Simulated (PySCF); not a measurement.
One of the candidates below gave these computed data.

All candidates are C3H12OSi2.

- Triplet: lowest triplet excitation (Tamm–Dancoff): 5.87 eV [TDA CAM-B3LYP/def2-SVPD]
- UV, strongest line: among the 8 lowest singlet transitions: S7 at 8.03 eV (154 nm, f = 0.165) [TDDFT CAM-B3LYP/def2-SVPD]
- Rotational structure: rotational constants A, B, C: 2.099, 1.727, 1.397 GHz [GFN2-xTB]
- Polarisability: 96.4 au [CAM-B3LYP/def2-SVPD]
- NMR, other nuclei: isotropic shieldings of nuclei other than C and H, by class: 319 (1 O), 335 (1 Si), 483 (1 Si) ppm [GIAO PBE0/pcSseg-1]
- 13C NMR: chemical shifts (computed TMS as zero) by class: 52.8 (1 C), 3.0 (2 C) ppm [GIAO PBE0/pcSseg-1]
- 1H NMR: chemical shifts (computed TMS as zero) by class: 3.74 (3 H), 3.22 (3 H), 0.25 (6 H) ppm [GIAO PBE0/pcSseg-1]

Gas-phase values; electronic properties from PySCF, density fitting. Levels stand in brackets. Geometry: GFN2-xTB, one conformer, isolated molecule. GFN2-xTB frequencies show an imaginary mode (25i cm⁻¹), so this geometry is no minimum at that level. Each NMR value is the plain mean over a class of atoms that symmetry, rotation or inversion makes alike.

Task: Which candidate is it?
A. `C[Si](C)(C)O[SiH3]`
B. `CC[SiH2]C[SiH2]O`
C. `CO[Si](C)(C)[SiH3]`
D. `C[SiH2]O[SiH](C)C`
E. `CC(C)[SiH2]O[SiH3]`

Result: C. It is `CO[Si](C)(C)[SiH3]`. Numbering: `[CH3:1][O:2][Si:3]([CH3:4])([CH3:5])[SiH3:6]`. Its formula, C3H12OSi2, gives 0 degrees of unsaturation, so no ring and no π bond. 3 carbons fall into 2 classes; from least to most shielded: methoxy carbon [C1] (52.8 ppm), Si-methyl carbon [C4/C5] (3.0 ppm, 2 C). Hydrogen classes from least to most shielded: 3 H on a methoxy carbon, C1 (3.74 ppm), 3 H on an SiH3 silicon, Si6 (3.22 ppm, a mean of values up to 0.5 ppm apart in this geometry), 6 H on 2 Si-methyl carbons, C4/C5 (0.25 ppm, a mean of values up to 0.8 ppm apart in this geometry). The other shieldings belong to: 319 ppm, silyl ether oxygen [O2]; 335 ppm, oxygen-bound silicon [Si3]; 483 ppm, SiH3 silicon [Si6]. The optimised geometry has point group C1 and is an asymmetric top.

The others, at the same levels:
- `C[SiH2]O[SiH](C)C` fails: its computed 13C shifts are 1.9 (2 C), 0.5 (1 C) ppm, 1H shifts are 5.26 (1 H), 5.21 (2 H), 0.26 (3 H), 0.17 (6 H) ppm and lowest triplet excitation (Tamm–Dancoff) is 7.35 eV (against 5.87 eV).
- `CC[SiH2]C[SiH2]O` fails: it has 3 carbon classes against 2; its computed 13C shifts are 11.5 (1 C), 7.0 (1 C), -4.1 (1 C) ppm, 1H shifts are 5.19 (2 H), 4.36 (2 H), 1.06 (3 H), 0.91 (2 H), 0.79 (1 H), -0.12 (2 H) ppm and lowest triplet excitation (Tamm–Dancoff) is 6.92 eV (against 5.87 eV).
- `C[Si](C)(C)O[SiH3]` fails: it has 1 carbon class against 2; its computed 13C shifts are 2.3 (3 C) ppm, 1H shifts are 5.15 (3 H), 0.09 (9 H) ppm and rotational constant A is 2.924 GHz (against 2.099 GHz).
- `CC(C)[SiH2]O[SiH3]` fails: its computed 13C shifts are 19.9 (1 C), 18.3 (2 C) ppm, 1H shifts are 5.18 (3 H), 4.90 (2 H), 1.16 (1 H), 1.09 (6 H) ppm and lowest triplet excitation (Tamm–Dancoff) is 6.80 eV (against 5.87 eV).

Each candidate is one conformer, not necessarily the lowest. The conformers computed, where there is a choice (atom-mapped SMILES and torsion angles):
- `[CH3:1][O:2][Si:3]([CH3:4])([CH3:5])[SiH3:6]`: C1–O2–Si3–C4 180°
- `[CH3:1][SiH2:2][O:3][SiH:4]([CH3:5])[CH3:6]`: C1–Si2–O3–Si4 36°, Si2–O3–Si4–C5 133°
- `[CH3:1][CH2:2][SiH2:3][CH2:4][SiH2:5][OH:6]`: C1–C2–Si3–C4 -58°, C2–Si3–C4–Si5 -59°, Si3–C4–Si5–O6 53°, H–O6–Si5–C4 47°
- `[CH3:1][CH:2]([CH3:3])[SiH2:4][O:5][SiH3:6]`: C1–C2–Si4–O5 57°

Wall-clock times with 18 atoms in the input: PBE0/pcSseg-1 NMR shielding (5 runs), 23 to 58 s each; TDDFT PBE0/def2-SVPD, 48 s; TDDFT CAM-B3LYP/def2-SVPD (4 runs), 62 to 98 s each. They ran on one thread of various Arm Neoverse processors (where recorded). This isn't a like-for-like benchmark. Some hosts were shared with other jobs.
